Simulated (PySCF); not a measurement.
CH4NO (SMILES [NH3+]C=O), charge +1, singlet, geometry from GFN2-xTB; TPSS/6-31G* (PySCF).

A correct input:

Input for PySCF:
```python
from pyscf import gto, scf, dft

mol = gto.Mole()
mol.atom = '''
    N    -1.082818    0.234667    0.150296
    C     0.406267    0.246821   -0.262982
    O     1.099767   -0.617944    0.081543
    H    -1.316227    1.074420    0.701856
    H    -1.693094    0.221205   -0.681127
    H    -1.268703   -0.608006    0.720828
    H     0.622010    1.132339   -0.868083
'''
mol.basis = '6-31g*'
mol.charge = 1
mol.spin = 0
mol.verbose = 4
mol.build()

mf = dft.RKS(mol)
mf.xc = 'tpss'
mf.kernel()
```

It converges to -170.21424 Eh.

Edit:
```diff
 mf = dft.RKS(mol)
-mf.xc = 'tpss'
+mf.xc = 'tpss,'
 mf.kernel()
```

### Question
What happens when this is run?

### Answer
A comma was put behind the name, which keeps the exchange part alone. The run ends without an error, but with the wrong result: -169.41681 Eh against -170.21424 Eh for the correct input (500.4 kcal/mol). Signs: functional in use tpss, in place of tpss.

Edit:
```diff
 mf = dft.RKS(mol)
-mf.xc = 'tpss'
+mf.xc = ',tpss'
 mf.kernel()
```

### Question
What happens when this is run?

### Answer
A comma was put ahead of the name, which keeps the correlation part alone. The run ends without an error, but with the wrong result: -149.38932 Eh against -170.21424 Eh for the correct input (20.82 Eh). Signs: functional in use ,tpss in place of tpss.
